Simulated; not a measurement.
A set of 12 reactions (redistribution), with CCSD(T)/CBS values in kJ/mol:

| reaction | ΔE |
| --- | --- |
| `C[O][In]([Cl])[Br]` + `CC[Si]Cl` → `[Cl][In]([Cl])[Br]` + `CC[Si]OC` | -82.6 |
| `O=C=NBF` + `C[Te][SiH2]O` → `C[Te]BF` + `O=C=N[SiH2]O` | 10.1 |
| `CCB(C)F` + `O[CH2][ZnH]` → `CB(O)F` + `CC[CH2][ZnH]` | -215.5 |
| `CCB(F)S` + `OC[SiH2][TeH]` → `OCB(F)S` + `CC[SiH2][TeH]` | -10.1 |
| `CC[Si]SC` + `[CH3][Mg][Cl]` → `C[Si]SC` + `C[CH2][Mg][Cl]` | 0.2 |
| `B[SiH2]N=C` + `N[SiH](Cl)CCl` → `C=N[SiH2]Cl` + `BC[SiH](N)Cl` | -228.9 |
| `C[N]=[W](=[O])([OH])[N](C)C` + `C[O][Ge][F]` → `C[N]=[W](=[O])([OH])[O]C` + `C[N](C)[Ge][F]` | -6.4 |
| `BC(B)C` + `C[Te]C` → `B[Te]C` + `BC(C)C` | -53.4 |
| `[CH3][Sn][Br]` + `OB1CN1` → `[OH][Sn][Br]` + `CB1CN1` | -1.3 |
| `C[O][In]([Cl])[Br]` + `FCC[SiH3]` → `C[O][In]([F])[Cl]` + `[SiH3]CCBr` | 50.1 |
| `[OH][Ti]([OH])([OH])[OH]` + `CC1=CC(C(F)(F)F)=[O+][Ga-]([CH3])([CH3])[O]1` → `CC1=CC(C(F)(F)F)=[O+][Ti-]([OH])([OH])([OH])[O]1` + `[CH3][Ga]([CH3])[OH]` | 43.0 |
| `O=CBO[SiH3]` + `F[SiH2][SiH3]` → `O=CBF` + `[SiH3]O[SiH2][SiH3]` | 32.2 |

Computed with an electronic-structure code on PBE0-D4/def2-TZVP structures; ΔE is electronic, products minus reactants. CCSD(T)/CBS adds triple-zeta CCSD(T) − MP2 to the extrapolated MP2 energy (def2 sets, frozen cores). This one scheme is used for every species. Functionals use def2-TZVPP. B3LYP here is the variant with VWN-RPA as its local correlation; programs differ in this. def2 core potentials past Kr. For Br, Ga, Ge, In, Mg, Sn, Te, Ti, W outer-core shells are correlated without core-valence functions, which leaves a few kJ/mol of doubt a bond. Scalar relativity is left out up to krypton. Each species was taken in one conformer, which may not be the lowest.

Task: Give the mean, mean absolute and largest difference (level minus CCSD(T)/CBS, kJ/mol) for: PBE-D4, B3LYP-D4, ωB97X-V, B2PLYP, r2SCAN, PBE0, SCS-MP2/def2-TZVPP, CCSD/def2-TZVPP, CCSD(T)/def2-TZVPP, HF/def2-QZVPP, MP2/def2-QZVPP, SCS-MP2/def2-QZVPP, HF/CBS(def2), CCSD/CBS(def2). (An estimate is asked.)

Result: the program gave:
```json
{"level": "PBE-D4", "mean": "3.2", "mean absolute": "5.2", "largest": "13.2"}
{"level": "B3LYP-D4", "mean": "2.6", "mean absolute": "4.4", "largest": "13.1"}
{"level": "ωB97X-V", "mean": "2.7", "mean absolute": "4.3", "largest": "15.4"}
{"level": "B2PLYP", "mean": "0.4", "mean absolute": "2.5", "largest": "10.5"}
{"level": "r2SCAN", "mean": "0.6", "mean absolute": "3.5", "largest": "8.7"}
{"level": "PBE0", "mean": "2.4", "mean absolute": "5.1", "largest": "12.9"}
{"level": "SCS-MP2/def2-TZVPP", "mean": "0.0", "mean absolute": "3.7", "largest": "15.0"}
{"level": "CCSD/def2-TZVPP", "mean": "1.1", "mean absolute": "4.3", "largest": "13.4"}
{"level": "CCSD(T)/def2-TZVPP", "mean": "0.6", "mean absolute": "3.1", "largest": "9.4"}
{"level": "HF/def2-QZVPP", "mean": "1.5", "mean absolute": "10.1", "largest": "24.0"}
{"level": "MP2/def2-QZVPP", "mean": "-1.6", "mean absolute": "3.6", "largest": "-12.9"}
{"level": "SCS-MP2/def2-QZVPP", "mean": "-0.5", "mean absolute": "3.0", "largest": "9.7"}
{"level": "HF/CBS(def2)", "mean": "1.5", "mean absolute": "10.1", "largest": "23.6"}
{"level": "CCSD/CBS(def2)", "mean": "0.5", "mean absolute": "1.8", "largest": "4.0"}
```

The largest T1 diagnostic in the set is 0.024, for `[OH][Ti]([OH])([OH])[OH]` (customary mark 0.02).

CCSD(T)/CBS is a level of theory with its own doubt, and the functionals carry their triple-zeta basis error, so these figures describe this set and don't rank the functionals.

Wall-clock times of runs on species here (4 to 23 atoms): PBE-D4/def2-TZVPP single point (47 runs), 0.75 to 8 s each on 2 to 11 threads, plus one NVIDIA H100 GPU for 4 of the runs; B3LYP-D4/def2-TZVPP single point (47 runs), 0.95 to 10 s each on 2 to 11 threads, plus one NVIDIA H100 GPU for 4 of the runs; wB97X-V/def2-TZVPP single point (47 runs), 2.4 to 15 s each on 2 to 11 threads, plus one NVIDIA H100 GPU for 4 of the runs; CCSD(T)/def2-QZVPP single point (3 runs), 9 s to 1.7 min each on 2 to 4 threads, plus one NVIDIA H100 GPU for 2 of the runs; PBE0-D4/def2-TZVP relaxation (47 runs), 2.9 s to 3.1 min each on 2 to 11 threads, plus one NVIDIA H100 GPU for 6 of the runs; PBE0-D4/def2-TZVP vibrational analysis (38 runs), 18 s to 5.3 min each on 2 to 4 threads, plus one NVIDIA H100 GPU for 2 of the runs. They ran on various AMD EPYC, Arm Neoverse and Intel Xeon processors (where recorded). Some hosts and some GPUs were shared with other jobs. The program was a development build.
